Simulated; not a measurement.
A set of 12 reactions (ligand exchange), with CCSD(T)/CBS values in kJ/mol:

| reaction | ΔE |
| --- | --- |
| `[SiH3][SiH]1BN1` + NH₃ → `N[SiH]1BN1` + SiH₄ | -57.6 |
| `[InH2][I]` + `N=C(O)O` → `N=C(O)[O][InH2]` + HI | 97.7 |
| `[Cl][GaH][GeH3]` + `CC=N` → `C/C=[N]\[GeH3]` + `[Cl][GaH2]` | 51.3 |
| `[BH2][Zn][F]` + `NCCN` → `BNCCN` + `[F][ZnH]` | -174.9 |
| `FB(S)S` + `O[SiH3]` → `[SiH3]OB(S)S` + H–F | 0.6 |
| `B[CH2][AlH][OH]` + `O[SiH3]` → `BO[SiH3]` + `[CH3][AlH][OH]` | -98.2 |
| `CC[SiH2]I` + H₂S → `CC[SiH2]S` + HI | 34.6 |
| `O=C[SiH2]F` + PH₃ → `F[SiH2]P` + `C=O` | -38.7 |
| `FB[SiH3]` + `[AsH3]` → `FB[AsH2]` + SiH₄ | -42.7 |
| `N[SiH2]C(F)[SiH3]` + `N=C(F)S` → `N=C(F)S[SiH2]N` + `FC[SiH3]` | -74.0 |
| `[Cl][InH][GeH3]` + `N=C=O` → `O=C=[N][InH][Cl]` + GeH₄ | -11.9 |
| `C[SiH](N)Br` + H–F → `N[SiH](F)Br` + CH₄ | -142.0 |

Gas-phase electronic energies from the program, PBE0-D4/def2-TZVP geometries. CCSD(T)/CBS is the MP2 limit (def2-TZVPP, def2-QZVPP) plus CCSD(T) − MP2 in def2-TZVPP, frozen cores. This one scheme is used for every species. DFT in def2-TZVPP. B3LYP here is the variant with VWN-RPA as its local correlation; programs differ in this. def2 core potentials past Kr. For As, Br, Ga, Ge, I, In outer-core shells are correlated without core-valence functions, which leaves a few kJ/mol of doubt a bond. Scalar relativity is left out up to krypton. Each species was taken in one conformer, which may not be the lowest.

(1) Give the mean, mean absolute and largest difference (level minus CCSD(T)/CBS, kJ/mol) for: PBE-D4, PBE0-D4, ωB97X-V, ωB97M-V, B2PLYP, PBE, r2SCAN, PBE0, B3LYP, HF/def2-TZVPP, CCSD(T)/def2-TZVPP, MP2/def2-QZVPP, SCS-MP2/def2-QZVPP, CCSD/CBS(def2). (Best estimate.)

The largest T1 diagnostic in the set is 0.018, for `N=C=O` (customary mark 0.02).

CCSD(T)/CBS is a level of theory with its own doubt, and the functionals carry their triple-zeta basis error, so these figures describe this set and don't rank the functionals.

Answers

(1) The program gave:
```csv
level,mean,mean absolute,largest
PBE-D4,5.5,7.3,18.3
PBE0-D4,4.1,6.1,12.3
ωB97X-V,-0.4,3.1,10.0
ωB97M-V,0.0,3.6,9.5
B2PLYP,-1.2,4.2,11.4
PBE,6.3,7.5,18.5
r2SCAN,1.5,4.5,13.9
PBE0,4.8,6.5,13.0
B3LYP,1.2,6.3,17.8
HF/def2-TZVPP,-4.3,11.3,-23.7
CCSD(T)/def2-TZVPP,-1.4,2.7,-5.6
MP2/def2-QZVPP,-2.5,3.8,-7.4
SCS-MP2/def2-QZVPP,-3.4,4.3,-10.2
CCSD/CBS(def2),0.2,1.6,-3.2
```

Wall-clock times of runs on species here (2 to 14 atoms): PBE-D4/def2-TZVPP single point (44 runs), 0.2 to 6 s each on 2 to 4 threads; wB97X-V/def2-TZVPP single point (44 runs), 0.4 to 16 s each on 2 to 4 threads; MP2/def2-QZVPP single point (28 runs), 2.8 to 46 s each on 2 to 4 threads, plus one NVIDIA H100 GPU for 2 of the runs; PBE0-D4/def2-TZVP vibrational analysis (39 runs), 1.2 s to 6.3 min each on 2 to 4 threads, plus one NVIDIA H100 GPU for one of the runs. They ran on various AMD EPYC, Arm Neoverse and Intel Xeon processors (where recorded). Some hosts and some GPUs were shared with other jobs. The program was a development build.
